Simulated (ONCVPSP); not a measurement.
Transferability test, ONCV potential for calcium (Ca)

ONCVPSP 4.0.1 input, shortened (lines: element, Z, core and valence counts, functional; n l f; lmax; l rc ep ncon nbas qcut; lloc lpopt rc5 dvloc0; l nproj debl; icmod fcfact rcfact), PBE, scalar-relativistic:

```
  Ca 20.00    3    4        4      upf
    1    0    2.00
    2    0    2.00
    2    1    6.00
    3    0    2.00
    3    1    6.00
    3    2    1.00
    4    0    1.00
    3
    0    2.10    0.00    4    9    4.40
    1    1.65    0.00    5   10    6.60
    2    2.90    0.00    4    9    4.90
    3    1.65    0.21    4    8    7.50
    3    5    1.65    0.00
    0    2    3.70
    1    2    3.00
    2    2    2.50
    3    0    2.50
    1    0.70    0.00
```

Energies are relative to the spin-unpolarised reference configuration 3s2 3p6 3d1 4s1; without spin polarisation the order of configurations can differ from experiment. Not all tests gave a result: 1 of 4 tests not solved or not reliable.

```csv
valence configuration,charge,ΔE all-electron (eV),error AE − PS (meV)
3s2 3p6 3d0 4s2,0,-2.280,+69
3s2 3p6 3d0 4s1,+1,4.029,+81
3s2 3p6 3d0 4s1.5,+0.5,0.224,+74
```

Levels in the configuration 3s2 3p6 3d0 4s1:

| level | all-electron (eV) | pseudo (eV) |
| --- | --- | --- |
| 3s | -53.993 | -53.588 |
| 3p | -34.882 | -34.558 |
| 4s | -8.966 | -8.947 |

Cost: the ONCVPSP run behind this took 3.2 s (wall time) on one thread (processor not recorded).
